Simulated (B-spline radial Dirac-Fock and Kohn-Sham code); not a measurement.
Model: ΔSCF Dirac-Fock with Breit, self-energy and vacuum polarisation, finite nucleus, configuration average. Program: a radial finite-basis atomic code. Free atoms and ions in their tabulated ground configurations, energies from the vacuum level.

Q: Order these levels by binding energy, lowest first.
A. K⁺ 1s
B. Md³⁺ 3p1/2
C. Eu⁴⁺ 2p1/2
D. U³⁺ 3d3/2
E. Rf⁴⁺ 3p3/2
F. Pu³⁺ 3p3/2

A: A (3621.2 eV), D (3760.3 eV), F (4607.0 eV), E (6077.4 eV), B (7047.1 eV), C (7679.7 eV).

Values without a named source are computed, but for edge energies of neutral atoms, which are taken from tables.
